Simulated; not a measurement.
The numbers below are computed, except where a source is named.
All-electron atom: Cm+ in [Rn] 5f7 7s2.

Level of theory: scalar-relativistic Kohn-Sham, PBE, spin-unpolarised, spherical densities, finite nucleus; Fermi nuclear charge, rms radius 5.8153 fm (a radial shooting solver on a logarithmic mesh with Libxc functionals).

Energy parts (eV):
| part | energy |
|---|---|
| total | -848969.28 |
| kinetic | 1015872.84 |
| electron-nucleus | -2164001.21 |
| Hartree | 313021.27 |
| exchange-correlation | -13862.18 |

Orbitals (lengths in bohr, moments of r in powers of bohr; <r^-3> diverges for s and p1/2; r(max) is where P^2 peaks):
orbital  occ.  eigenvalue (eV)      <r^2>    r(max)  <r^-3>   <1/r>
1s          2        -128710.3  0.0002317  0.007511       -   132.6
2s          2        -24477.62   0.003441   0.04519       -   31.29
2p          6        -20033.83   0.003149   0.03909   57040   25.51
3s          2        -6273.973    0.02205    0.1282       -   11.49
3p          6        -5052.335    0.02404    0.1321   14070   9.880
3d         10        -4058.108    0.02010    0.1082    1502   9.118
4s          2        -1646.819     0.1008    0.2849       -   5.029
4p          6        -1248.260     0.1189    0.3065    3784   4.376
4d         10        -870.1187     0.1291    0.3092   371.4   3.952
4f         14        -478.1676     0.1250    0.2663   84.54   3.613
5s          2        -381.2225     0.4205    0.5853       -   2.302
5p          6        -255.3131     0.5377    0.6523   940.4   1.974
5d         10        -128.8730     0.7345    0.7312   76.66   1.651
6s          2         -63.7390      2.015     1.232       -  0.9850
6p          6         -33.6871      3.140     1.481   149.7  0.7736
5f          7         -14.6006      1.816    0.9169   8.588   1.096
7s          2         -10.4981      13.53     3.076       -  0.3596

The highest occupied level is 7s at -10.498 eV. The density falls to 0.001 e/bohr^3 at r = 4.80 bohr. Summed over all electrons, <r^2> = 78.43 bohr^2, which gives a Langevin (diamagnetic) susceptibility term of -62.1 x 10^-6 cm^3/mol. For comparison, the ionisation energy in NIST's Atomic Spectra Database is 12.4 eV (semi-empirical). In exact Kohn-Sham theory the highest level is minus the ionisation energy, but local and semilocal functionals leave it too shallow, through self-interaction and a potential that decays too fast; potentials with the right tail come closer.

Run on one thread of a shared host, so times are rough (Arm Neoverse N1): 0.25 s of CPU time, 0.25 s wall, 16 iterations on 2398 mesh points.

Beside tabulated values, note that spin-unpolarised runs miss the spin-polarisation part of the exchange energy of open shells, and scalar-relativistic runs lack spin-orbit coupling.
